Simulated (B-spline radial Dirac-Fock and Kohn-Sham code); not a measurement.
How the binding energies of Ra⁵⁶⁺ add up

System: Ra⁵⁶⁺, configuration [Ar] 3d10 4s2 4p2; nuclear rms radius 5.7211 fm (A = 226).

Model: multi-electron Dirac-Fock with separately optimised hole states, Breit and Lamb-shift corrections added in first order. Program: a radial B-spline solver. The model has no electron correlation. Energies are counted from the vacuum level.

All terms are in eV, carry their sign (relaxation lowers the binding energy) and add up to the binding energy; ⟨r⟩ is the mean radius of the orbital in the initial state.

| subshell | −ε (Koopmans) | relaxation | Gaunt | retardation | QED | binding energy | ⟨r⟩ (bohr) |
| --- | --- | --- | --- | --- | --- | --- | --- |
| 1s | 107891.4 | -59.54 | -454.97 | 43.26 | -218.85 | 107201.3 | 0.015 |
| 2s | 22583.4 | -22.25 | -55.39 | 4.32 | -35.35 | 22474.8 | 0.060 |
| 2p1/2 | 21844.6 | -27.15 | -92.47 | 9.07 | -2.10 | 21731.9 | 0.049 |
| 2p3/2 | 18753.6 | -22.50 | -60.38 | 13.85 | -4.43 | 18680.1 | 0.059 |
| 3s | 7918.4 | -4.24 | -12.35 | 1.08 | -8.65 | 7894.2 | 0.154 |
| 3p1/2 | 7591.4 | -5.16 | -20.01 | 1.78 | -0.79 | 7567.3 | 0.145 |
| 3p3/2 | 6850.1 | -4.01 | -12.99 | 3.10 | -1.26 | 6835.0 | 0.161 |
| 3d3/2 | 6348.3 | -5.65 | -9.58 | 1.00 | 0.57 | 6334.6 | 0.139 |
| 3d5/2 | 6194.0 | -5.14 | -7.01 | 1.09 | 0.18 | 6183.1 | 0.144 |
| 4s | 3828.7 | -0.45 | -4.31 | 0.48 | -2.90 | 3821.5 | 0.307 |
| 4p | 3527.9 | -0.44 | -5.19 | 1.03 | -0.38 | 3523.0 | 0.325 |

For the deepest level, K (1s), the Breit terms make up -0.384 % of the binding energy, QED -0.204 % and orbital relaxation -0.056 %.

Spin-orbit splittings: 2p 3051.8 eV, 3p 732.3 eV, 3d 151.5 eV.

Going to the tabulated ground configuration of the next ion removes an electron from N2,3 (4p), computed at 3523.0 eV. NIST lists 3682 ± 5 eV as the ionisation energy of this species (theoretical), +159.03 eV from the computed value. Where a p, d or f shell is open in either ion the computed value averages over both j values and all terms, while the table refers to the lowest levels; that difference holds spin-orbit splitting (largest in heavy or highly charged ions), term energies where several electrons share open shells, and correlation, and it can reach 10 % or more.
